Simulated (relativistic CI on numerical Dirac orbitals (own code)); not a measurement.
**Calculated levels, Fm⁷²⁺**

Computed by Dirac-Coulomb-Breit CI, separate exchange-only KLI orbitals for each configuration, model QED, unscaled Slater integrals (own radial code, finite nucleus).

Configurations in the expansion (outside the closed core [Ne]): 3s2 3p6 3d10, 3s2 3p6 3d9 4s, 3s2 3p6 3d9 4p, 3s2 3p6 3d9 4d, 3s2 3p5 3d10 4s, 3s2 3p6 3d9 4f, 3s2 3p6 3d8 4s2, 3s2 3p5 3d10 4p, 3s2 3p6 3d8 4s 4p, 3s2 3p5 3d10 4d, 3s2 3p6 3d9 5s, 3s2 3p6 3d8 4s 4d, 3s2 3p6 3d8 4p2, 3s2 3p5 3d10 4f, 3s 3p6 3d10 4s, 3s2 3p5 3d9 4s2, 3s2 3p6 3d9 5p, 3s2 3p6 3d8 4p 4d, 3s2 3p6 3d9 5d, 3s2 3p5 3d9 4s 4p, 3s2 3p6 3d9 5f, 3s 3p6 3d10 4p, 3s2 3p6 3d9 5g, 3s2 3p6 3d8 4d2, 3s2 3p5 3d9 4s 4d, 3s2 3p5 3d9 4p2, 3s2 3p4 3d10 4s2, 3s 3p6 3d10 4d, 3s 3p6 3d9 4s2, 3s2 3p6 3d9 6s, 3s2 3p5 3d10 5s, 3s2 3p5 3d9 4p 4d, 3s2 3p6 3d9 6p, 3s 3p6 3d10 4f, 3s2 3p5 3d10 5p, 3s2 3p6 3d9 6d. Levels of other configurations are missing.

```tsv
No.	Configuration	Term	J	E (Ry)	%	Landé g	Lifetime (s)
1	3s2 3p6 3d10	1S	0	0.000	100		
2	3s2 3p6 3d9 4s	3D	3	236.483	100	1.313	
3	3s2 3p6 3d9 4s	1D	2	236.715	59	1.045	1.68e-11
4	3s2 3p6 3d9 4p	3P°	2	248.901	49	1.271	1.01e-11
5	3s2 3p6 3d9 4p	3F°	3	248.998	45	1.089	9.99e-12
6	3s2 3p6 3d9 4s	3D	1	257.080	100	0.473	5.53e-09
7	3s2 3p6 3d9 4s	3D	2	257.206	59	1.076	2.17e-11
8	3s2 3p6 3d9 4p	3F°	2	269.447	75	0.742	1.01e-11
9	3s2 3p6 3d9 4p	3D°	1	269.895	50	0.813	2.31e-14
10	3s2 3p6 3d9 4p	3F°	4	286.910	100	1.232	1.37e-13
11	3s2 3p6 3d9 4p	1D°	2	287.075	47	1.189	1.47e-13
12	3s2 3p6 3d9 4p	1P°	1	287.200	60	1.083	1.39e-14
13	3s2 3p6 3d9 4p	3D°	3	287.502	71	1.221	1.33e-13
14	3s2 3p5 3d10 4s	3P°	2	300.081	99	1.474	1.39e-13
15	3s2 3p5 3d10 4s	1P°	1	300.496	65	1.137	9.23e-15
16	3s2 3p6 3d9 4d	3P	1	303.540	46	1.521	1.53e-13
17	3s2 3p6 3d9 4d	3G	4	304.222	51	1.030	1.11e-13
18	3s2 3p6 3d9 4d	3D	2	304.335	49	1.160	1.23e-13
19	3s2 3p6 3d9 4d	3F	3	304.691	49	1.067	1.08e-13
20	3s2 3p6 3d9 4p	3P°	0	307.194	100		1.40e-13
21	3s2 3p6 3d9 4p	3F°	3	307.664	53	1.049	1.36e-13
22	3s2 3p6 3d9 4p	3P°	1	307.685	51	1.033	5.53e-14
23	3s2 3p6 3d9 4p	3D°	2	308.015	53	1.051	1.31e-13
24	3s2 3p6 3d9 4d	1P	1	311.386	56	1.147	7.73e-13
25	3s2 3p6 3d9 4d	3G	5	311.594	100	1.184	9.39e-13
26	3s2 3p6 3d9 4d	3D	3	312.081	61	1.181	9.20e-13
27	3s2 3p6 3d9 4d	1D	2	312.234	48	1.173	7.10e-13
28	3s2 3p6 3d9 4d	3F	4	312.289	80	1.185	8.96e-13
29	3s2 3p5 3d10 4p	3D	2	312.688	49	1.144	1.24e-13
30	3s2 3p5 3d10 4p	3P	1	312.767	47	1.488	1.09e-13
31	3s2 3p6 3d9 4d	3P	0	315.118	67		5.28e-13
32	3s2 3p6 3d9 4d	3G	3	324.735	82	0.780	1.10e-13
33	3s2 3p6 3d9 4d	3D	1	324.751	54	0.795	1.13e-13
34	3s2 3p6 3d9 4d	3F	2	325.444	66	0.783	1.04e-13
35	3s2 3p6 3d9 4f	3P°	0	328.534	100		1.35e-12
36	3s2 3p6 3d9 4d	1S	0	328.714	66		9.08e-14
37	3s2 3p6 3d9 4f	3P°	1	328.966	66	1.147	3.27e-13
38	3s2 3p6 3d9 4f	3H°	5	329.285	52	1.010	1.28e-12
39	3s2 3p6 3d9 4f	3D°	2	329.527	54	1.050	1.26e-12
40	3s2 3p6 3d9 4f	3F°	3	329.859	54	1.038	1.24e-12
41	3s2 3p6 3d9 4f	3G°	4	329.942	51	1.015	1.22e-12
42	3s2 3p6 3d9 4f	3H°	6	331.478	100	1.152	2.45e-12
43	3s2 3p6 3d9 4f	1D°	2	331.669	54	1.103	2.31e-12
44	3s2 3p6 3d9 4d	3P	1	332.067	51	1.468	9.33e-13
45	3s2 3p6 3d9 4f	3F°	4	332.193	65	1.145	2.36e-12
46	3s2 3p6 3d9 4d	3G	4	332.368	49	1.035	9.28e-13
47	3s2 3p6 3d9 4f	3G°	5	332.368	83	1.152	2.31e-12
48	3s2 3p6 3d9 4f	1F°	3	332.445	47	1.121	2.27e-12
49	3s2 3p6 3d9 4d	3D	2	332.607	50	1.148	8.52e-13
50	3s2 3p6 3d9 4d	3F	3	332.807	50	1.070	9.01e-13
51	3s2 3p6 3d9 4f	1P°	1	334.670	44	0.928	8.75e-16
52	3s2 3p6 3d9 4f	3H°	4	349.849	84	0.818	1.26e-12
53	3s2 3p6 3d9 4f	3F°	2	350.158	51	0.864	1.26e-12
54	3s2 3p5 3d10 4p	3D	3	350.473	100	1.316	7.37e-14
55	3s2 3p5 3d10 4p	1P	1	350.500	56	1.311	7.62e-14
56	3s2 3p6 3d9 4f	3G°	3	350.736	70	0.821	1.21e-12
57	3s2 3p5 3d10 4p	3P	2	351.070	67	1.316	7.22e-14
58	3s2 3p6 3d9 4f	3P°	2	352.066	49	1.277	2.37e-12
59	3s2 3p6 3d9 4f	3H°	5	352.390	47	1.027	2.37e-12
60	3s2 3p6 3d9 4f	1P°	1	352.557	56	0.914	6.59e-16
61	3s2 3p6 3d9 4f	3F°	3	352.781	42	1.134	2.32e-12
62	3s2 3p6 3d9 4f	3G°	4	352.927	46	1.064	2.31e-12
63	3s2 3p5 3d10 4p	1S	0	353.398	63		7.50e-14
64	3s2 3p5 3d10 4d	3P°	0	367.374	100		7.13e-14
65	3s2 3p5 3d10 4d	3P°	1	367.858	58	1.082	1.69e-14
66	3s2 3p5 3d10 4d	3F°	3	367.897	53	1.047	6.51e-14
67	3s2 3p5 3d10 4d	3D°	2	368.288	54	1.054	6.57e-14
68	3s2 3p5 3d10 4d	3F°	4	375.298	100	1.234	1.37e-13
69	3s2 3p5 3d10 4d	1P°	1	375.557	62	1.068	1.96e-15
70	3s2 3p5 3d10 4d	1D°	2	375.559	48	1.195	1.43e-13
```

Energies count from the lowest computed level; ° marks odd parity; lifetimes are radiative, by E1, M1, E2, M2 decay to levels of this space only; some are left blank where a channel outside the calculation adds to the decay or the decay crosses a small, uncertain gap.

The mean weight of the leading LS term, summed over parents, in these 70 levels is 64 %, and that of the leading jj configuration (from the same eigenvectors) 99 %, so jj coupling describes them better and the LS labels are nominal.

At this charge energies of transitions that change n are usually good to better than 1 %, and those within a shell (Δn = 0) to a few per cent.

LS names give the leading component of a level, which can be under half, so a name can repeat, a term be missing and a line seem to break the LS rules.

Time and hardware: the calculation behind this took 4 s of wall time on one thread (processor not recorded).
